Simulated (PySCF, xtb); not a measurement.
B(OMe)(PH2)2 (CH7BOP2), SMILES PB(P)OC.

GFN2-xTB in xtb at its own geometry gives an orbital gap of 3.75 eV and a dipole moment of 3.29 D.

Coordinates come from a B3LYP-D3(BJ)/def2-SVP optimisation. The structure was generated by enumeration, and PubChem lists no compound with its InChIKey, so it may never have been made. Other conformers were not sampled.

Task: What does ωB97X/def2-TZVP (PySCF) give? (The exact figures need the calculation; the answer reports its results.)

Result: gap 10.49 eV (levels -9.12 and 1.37 eV), dipole 2.31 D.
